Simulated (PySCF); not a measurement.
Isomers of C6H9N.

All values: wB97X-D/def2-SVPD (PySCF) at GFN2-xTB geometries, gas phase, one conformer each. Core orbitals are frozen in the response; Δα² is half the sum of the squared differences of the principal polarisabilities.

(1) Rank by polarisability anisotropy Δα, highest first.
A. `[CH2:1]=[CH:2][C:3](=[CH2:4])/[CH:5]=[N:6]\[CH3:7]` with C1–C2–C3–C4 -171°, C2–C3–C5–N6 -119°
B. `[H]/[N:4]=[CH:3]\[C:2](=[CH2:1])[CH:5]1[CH2:6][CH2:7]1` with C1–C2–C3–N4 -3°, C1–C2–C5–C6 -143°
C. `[N:1]#[C:2][CH:3]1[CH2:4][CH2:5][CH2:6][CH2:7]1` with C2–C3–C4–C5 102°, C3–C4–C5–C6 37°, C4–C5–C6–C7 -43°, C5–C6–C7–C3 31°

(2) Rank by HOMO energy, highest first.
A. `[H]/[N:4]=[CH:3]\[C:2](=[CH2:1])[CH:5]1[CH2:6][CH2:7]1` with C1–C2–C3–N4 -3°, C1–C2–C5–C6 -143°
B. `[CH:1]#[C:2][C@@H:3]1[CH2:4][CH2:5][CH2:6][NH:7]1` with C2–C3–C4–C5 -87°, C3–C4–C5–C6 -13°, C4–C5–C6–N7 -12°, C5–C6–N7–C3 35°
C. `[N:1]#[C:2][CH:3]1[CH2:4][CH2:5][CH2:6][CH2:7]1` with C2–C3–C4–C5 102°, C3–C4–C5–C6 37°, C4–C5–C6–C7 -43°, C5–C6–C7–C3 31°

(3) Rank by dipole moment, highest first.
A. `[N:1]#[C:2][CH:3]1[CH2:4][CH2:5][CH2:6][CH2:7]1` with C2–C3–C4–C5 102°, C3–C4–C5–C6 37°, C4–C5–C6–C7 -43°, C5–C6–C7–C3 31°
B. `[H]/[N:4]=[CH:3]\[C:2](=[CH2:1])[CH:5]1[CH2:6][CH2:7]1` with C1–C2–C3–N4 -3°, C1–C2–C5–C6 -143°
C. `[CH2:1]=[CH:2][C:3](=[CH2:4])/[CH:5]=[N:6]\[CH3:7]` with C1–C2–C3–C4 -171°, C2–C3–C5–N6 -119°
D. `[CH:1]#[C:2][C@@H:3]1[CH2:4][CH2:5][CH2:6][NH:7]1` with C2–C3–C4–C5 -87°, C3–C4–C5–C6 -13°, C4–C5–C6–N7 -12°, C5–C6–N7–C3 35°

## Answers

(1) A (5.12 Å³), B (4.60 Å³), C (2.73 Å³).

(2) B (-8.51 eV), A (-8.93 eV), C (-10.95 eV).

(3) A (4.39 D), B (2.68 D), C (1.88 D), D (0.62 D).

All values together:

```
            SMILES  μ (D)  HOMO (eV)  LUMO (eV)  α (Å³)  Δα (Å³)
    C=CC(=C)/C=N\C   1.88      -8.82       0.53   12.26     5.12
        N#CC1CCCC1   4.39     -10.95       1.97   10.34     2.73
[H]/N=C\C(=C)C1CC1   2.68      -8.93       0.33   11.46     4.60
   C#C[C@@H]1CCCN1   0.62      -8.51       2.28   10.86     2.89
```

Conformers: `[CH2:1]=[CH:2][C:3](=[CH2:4])/[CH:5]=[N:6]\[CH3:7]` with C1–C2–C3–C4 -171°, C2–C3–C5–N6 -119°; `[N:1]#[C:2][CH:3]1[CH2:4][CH2:5][CH2:6][CH2:7]1` with C2–C3–C4–C5 102°, C3–C4–C5–C6 37°, C4–C5–C6–C7 -43°, C5–C6–C7–C3 31°; `[H]/[N:4]=[CH:3]\[C:2](=[CH2:1])[CH:5]1[CH2:6][CH2:7]1` with C1–C2–C3–N4 -3°, C1–C2–C5–C6 -143°; `[CH:1]#[C:2][C@@H:3]1[CH2:4][CH2:5][CH2:6][NH:7]1` with C2–C3–C4–C5 -87°, C3–C4–C5–C6 -13°, C4–C5–C6–N7 -12°, C5–C6–N7–C3 35°.

Run times: 4 timed runs behind this (TDDFT wB97X-D/def2-SVPD; inputs of 16 atoms) took 36 to 57 s of wall time each, on one thread (processor not recorded).
